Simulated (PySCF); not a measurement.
## C₆H₇N: full NMR table

```yaml
Formula: C6H7N
SMILES: Cc1cccnc1
Point_group_of_the_computed_structure: C1
Degrees_of_unsaturation: 4
Carbon_signals: 6
Proton_signals: 5
```

Numbering as in the mapped SMILES `[CH3:1][c:2]1[cH:3][cH:4][cH:5][n:6][cH:7]1`; H(Xn) means a hydrogen on atom n.

Computed data (PySCF 2.14.0 with density-fitted response routines): coordinates at the GFN2-xTB level, NMR shieldings at PBE0/pcSseg-1/GIAO. Isolated molecule, rapidly exchanging positions averaged, no relativistic terms, a single conformation.

Referencing at the same level of theory: ¹H (σref 31.72), ¹³C (σref 186.93) vs TMS; ¹⁵N (σref 267.73) vs NH3.

| carbon | δC, type | δH (multiplicity) | HMBC from (2–3 bonds) | span of the C tensor (ppm) |
| --- | --- | --- | --- | --- |
| C1 | 21.1, CH3 | 2.47 (s) | H(C7), H(C3) | 41 |
| C2 | 137.8, C | – | H(C7), H(C3), H(C4), H(C1) | 238 |
| C3 | 141.7, CH | 7.72 (d) | H(C7), H(C5), H(C4), H(C1) | 234 |
| C4 | 128.1, CH | 7.34 (m) | H(C5), H(C3) | 232 |
| C5 | 153.0, CH | 8.80 (d) | H(C7), H(C3), H(C4) | 223 |
| C7 | 156.0, CH | 8.86 (s) | H(C5), H(C3), H(C1) | 210 |

Other nuclei:
```
atoms  nucleus                  environment  δ (ppm)  σ (ppm)
   N6      ¹⁵N  pyridine-type ring nitrogen    362.2    -94.4
```

1. Carbon types of the structure: 1 × C, 4 × CH, 1 × CH3, which accounts for all hydrogens.
2. δC 156.0, 153.0: aromatic CH next to a ring nitrogen; the adjacent pyridine-type nitrogen withdraws density from it.
3. δC 141.7, 128.1: aromatic CH.
4. δC 137.8: substituted aromatic carbon.
5. δC 21.1: methyl carbon on an aromatic ring; a saturated carbon with 1 carbon neighbour and no heteroatom attached.
6. δH 8.86, 8.80: hydrogen on an aromatic CH next to a ring nitrogen; ring current plus the neighbouring ring nitrogen.

Shifts are as computed. Against solution values, carbons near 30 ppm lie about +3 ppm off and those near 130 ppm about +5 ppm. Of 1211 compounds with measured shifts, 218 miss one by over three times the rms of a fit or turn the order of signals round; such compounds aren't used in these exercises. Experimental scales use liquid or dissolved standards, which lie at an offset from isolated NH3 (liquid NH3: subtract about 20 ppm). Unscaled 15N shifts of sp2 nitrogen come out 20 to 40 ppm too high even then. No couplings were computed; multiplicities are counted from neighbouring protons, with m where these are inequivalent, close in shift, in a saturated or five-membered ring or joined by F or P, and br s for small geminal =CH2 splittings.

Cost: the PBE0/pcSseg-1 NMR shielding run behind this (14 atoms in its input) took 20 s on one thread (processor not recorded).
